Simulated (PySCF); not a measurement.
Two spin states of each member, CXY, Y = silyl. Isolated molecules, 0 K electronic values unless said otherwise. Strings in code marks are SMILES.

Method: PySCF with PBE-D3(BJ)/def2-TZVP // PBE0-D3(BJ)/def2-TZVP. All candidates: neutral, multiplicity 3. 

| Quantity | Value |
|---|---|
| dipole moment | 0.59 D |
| highest occupied spin orbital | -5.37 eV |

Task: Name which member has these values.
A. `[AlH2][C][SiH3]`
B. `[CH][SiH3]`
C. `C#C[C][SiH3]`
D. `C=C[C][SiH3]`

Result: C, `C#C[C][SiH3]`. The others give `[CH][SiH3]`: 0.47 D, -5.83 eV; `C=C[C][SiH3]`: 0.83 D, -5.05 eV; `[AlH2][C][SiH3]`: 0.23 D, -5.77 eV
